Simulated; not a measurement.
Reactions of C4H8N2 (`CN=CC=NC`).

Isolated molecules relaxed with PBE0-D4/def2-TZVP; ΔE leaves out vibrations. CBS: MP2 limit from def2 TZ/QZ plus the TZ coupled-cluster correction, frozen cores. This one scheme is used for every species, atoms too. Double bonds are as drawn, so ΔE can hold a change between cis and trans. Functionals use def2-TZVPP. No spin–orbit coupling; open shells (•) take unrestricted orbitals. Spin–orbit coupling would lower the free atoms: a little for C. Bonds to Se are less sure, by a few kJ/mol each and by 10 to 20 or more in all where they break to atoms, as the def2 sets lack core-valence functions. Scalar relativity is left out up to krypton. One conformer a species, not always the lowest.

| reaction | PBE0-D4 (kJ/mol) |
| --- | --- |
| `C/N=C\C=N\C` + NH₃ → `C/N=C\N` + `C=NC` | 0 |
| `C/N=C\C=N\C` + HCl → `C/N=C/Cl` + `C=NC` | 30 |
| `C/N=C\C=N\C` + H₂S → `C/N=C/S` + `C=NC` | 14 |
| `C/N=C\C=N\C` → 4 C• + 8 H• + 2 N• | 5680 |
| `C/N=C\C=N\C` + H₂Se → `C/N=C/[SeH]` + `C=NC` | 17 |

Problem. Give the CCSD(T)/CBS values in the same order. (Estimate.)

Solution. Computed: 7, 32, 16, 5612, 16 kJ/mol.

Largest T1 diagnostic: 0.013, for `C/N=C/S`.

Wall times of runs on species here (2 to 14 atoms): PBE0-D4/def2-TZVPP single point (10 runs), 0.2 to 3 s each; PBE0-D4/def2-TZVP vibrational analysis (9 runs), 1.5 s to 3.2 min each. They ran on 2 to 4 threads of various AMD EPYC, Arm Neoverse and Intel Xeon processors (where recorded). Some hosts were shared, and the program was a development build.
